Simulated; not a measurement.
Reactions of `[CH3][AlH][CH2][SiH2]F`.

Calculated with an electronic-structure code (gas phase, PBE0-D4/def2-TZVP geometries, no zero-point term in ΔE). CCSD(T)/CBS is the MP2 limit (def2-TZVPP, def2-QZVPP) plus CCSD(T) − MP2 in def2-TZVPP, frozen cores. This one scheme is used for every species. Elements past krypton have def2 core potentials. For Br, Te outer-core shells are correlated without core-valence functions, which leaves a few kJ/mol of doubt a bond. Scalar relativity is left out up to krypton. Each species was taken in one conformer, which may not be the lowest.

```tsv
reaction	CCSD(T)/CBS(def2) (kJ/mol)
`[CH3][AlH][CH2][SiH2]F` + `C#CO` → `C#C[O][AlH][CH3]` + `C[SiH2]F`	?
`[CH3][AlH][CH2][SiH2]F` + H₂Te → `F[SiH2]C[TeH]` + `[CH3][AlH2]`	50
`[CH3][AlH][CH2][SiH2]F` + `N=C=O` → `[CH3][AlH][N]=C=O` + `C[SiH2]F`	-139
`[CH3][AlH][CH2][SiH2]F` + `[SiH3]N[SiH3]` → `[CH3][AlH][N]([SiH3])[SiH3]` + `C[SiH2]F`	-96
`[CH3][AlH][CH2][SiH2]F` + `[F][AlH][S][SiH3]` → `[CH3][Al]([F])[S][SiH3]` + `F[SiH2][CH2][AlH2]`	-4
`[CH3][AlH][CH2][SiH2]F` + `BO` → `BO[SiH2]F` + `[CH3][AlH][CH3]`	-78
`[CH3][AlH][CH2][SiH2]F` + HBr → `[CH3][AlH][Br]` + `C[SiH2]F`	?
```

Question: Fill in the missing values. (Estimate.)

Answer: Computed: `[CH3][AlH][CH2][SiH2]F` + `C#CO` → `C#C[O][AlH][CH3]` + `C[SiH2]F`: -148.1 kJ/mol; `[CH3][AlH][CH2][SiH2]F` + HBr → `[CH3][AlH][Br]` + `C[SiH2]F`: -159.1 kJ/mol.

Largest T1 diagnostic: 0.018, for `N=C=O`.

Wall-clock times of runs on species here (2 to 15 atoms): PBE0-D4/def2-TZVPP single point (19 runs), 0.25 to 4.3 s each on 2 to 4 threads, plus one NVIDIA H100 GPU for one of the runs; PBE0-D4/def2-TZVP vibrational analysis (15 runs), 1.5 s to 3.7 min each on 2 to 4 threads. They ran on various AMD EPYC and Arm Neoverse processors (where recorded). Some hosts and some GPUs were shared with other jobs. The program was a development build.
